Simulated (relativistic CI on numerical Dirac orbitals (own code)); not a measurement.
**Calculated levels, Ts CIV**

Method of calculation: Dirac-Coulomb-Breit CI, KLI orbitals optimised for each configuration, a model potential for QED, unscaled Slater integrals (own radial code, finite nucleus).

Configuration list (outside the closed core [Ne]): 3s²3p², 3s²3p3d, 3s3p³, 3s²3d², 3p⁴, 3s3p²3d, 3p²3d², 3s3p3d², 3p³3d, 3s²3d4s, 3s²3p4s, 3s²3d4p, 3s²3p4p, 3s3p3d4s, 3s²3p4d, 3s²3p4f, 3p³4s, 3s3p3d4p, 3s3p²4s, 3p³4p, 3s²4s², 3p²3d4s, 3s3p²4p, 3s²3p5s, 3s²4s4p, 3p²3d4p, 3s3p²4d, 3s²3p5p, 3s3p²4f, 3s²3p5d, 3s²4p², 3s²3p5f, 3s²3p5g, 3s3p4s², 3s²3p6s, 3s3p4s4p. Levels of other configurations are missing.

| No. | Configuration | Term | J | E (eV) | % | Landé g | Lifetime (s) |
| --- | --- | --- | --- | --- | --- | --- | --- |
| 41 | 3s3p²3d | ³P | 0 | 8598.56 | 32 |  | 1.96e-15 |
| 42 | 3s²3d² | ³F | 2 | 8664.40 | 41 | 0.845 | 1.17e-15 |
| 43 | 3s²3d² | ³P | 0 | 8713.42 | 40 |  | 1.08e-15 |
| 44 | 3s3p3d² | ⁵G° | 2 | 8818.88 | 25 | 0.768 | 7.06e-14 |
| 45 | 3s²3p3d | ³F° | 4 | 8827.19 | 99 | 1.214 | 1.90e-12 |
| 46 | 3s²3p3d | ¹D° | 2 | 8847.53 | 45 | 1.181 | 2.48e-13 |
| 47 | 3p³3d | ³P° | 0 | 8852.94 | 48 |  | 2.41e-14 |
| 48 | 3p³3d | ³F° | 3 | 8859.71 | 14 | 0.986 | 2.79e-14 |
| 49 | 3s3p3d² | ⁵G° | 2 | 8862.78 | 25 | 0.770 | 7.66e-15 |
| 50 | 3p³3d | ³D° | 1 | 8866.01 | 32 | 1.006 | 1.18e-14 |
| 51 | 3s²3p3d | ³D° | 3 | 8879.24 | 68 | 1.196 | 1.04e-13 |
| 52 | 3s3p3d² | ³G° | 3 | 8892.21 | 14 | 0.986 | 3.65e-15 |
| 53 | 3s²3p3d | ¹P° | 1 | 8901.61 | 60 | 1.060 | 1.56e-13 |
| 54 | 3s3p3d² | ³P° | 0 | 8950.89 | 41 |  | 2.31e-15 |
| 55 | 3s3p3d² | ³D° | 1 | 8953.68 | 32 | 0.813 | 2.88e-15 |
| 56 | 3s3p3d² | ³D° | 1 | 8967.04 | 25 | 1.004 | 2.15e-15 |
| 57 | 3s3p3d² | ³D° | 2 | 8975.46 | 25 | 1.086 | 1.66e-15 |
| 58 | 3s3p²3d | ⁵D | 4 | 9092.46 | 46 | 1.350 | 5.08e-13 |
| 59 | 3s3p²3d | ³P | 2 | 9131.28 | 34 | 1.339 | 2.68e-14 |
| 60 | 3s3p²3d | ³G | 5 | 9131.47 | 66 | 1.228 | 1.04e-11 |
| 61 | 3s3p²3d | ⁵P | 3 | 9147.74 | 37 | 1.310 | 1.26e-13 |
| 62 | 3s3p²3d | ³D | 3 | 9165.59 | 61 | 1.237 | 2.73e-14 |
| 63 | 3s3p²3d | ³P | 1 | 9174.23 | 31 | 1.163 | 1.08e-13 |
| 64 | 3s3p²3d | ³F | 4 | 9175.35 | 46 | 1.153 | 4.77e-14 |
| 65 | 3s3p²3d | ¹D | 2 | 9182.59 | 34 | 1.071 | 2.20e-14 |
| 66 | 3s3p²3d | ³D | 3 | 9193.05 | 39 | 1.164 | 5.45e-15 |
| 67 | 3s3p²3d | ³F | 4 | 9194.83 | 53 | 1.131 | 9.07e-15 |
| 68 | 3s3p²3d | ³D | 1 | 9200.88 | 29 | 1.055 | 1.17e-14 |
| 69 | 3s3p²3d | ³P | 2 | 9224.01 | 24 | 1.157 | 1.55e-14 |
| 70 | 3s3p²3d | ³D | 1 | 9225.80 | 28 | 1.153 | 2.86e-14 |

Energies count from the lowest computed level; ° marks odd parity; lifetimes are radiative, by E1, M1, E2, M2 decay to levels of this space only.

The mean weight of the leading LS term, summed over parents, in these 30 levels is 40 %, and that of the leading jj configuration (from the same eigenvectors) 83 %, so jj coupling describes them better and the LS labels are nominal.

At this charge energies of transitions that change n are usually good to better than 1 %, and those within a shell (Δn = 0) to a few per cent.

LS names give the leading component of a level, which can be under half, so a name can repeat, a term be missing and a line seem to break the LS rules.

The calculation behind this took 3.9 s of wall time on one thread (processor not recorded).
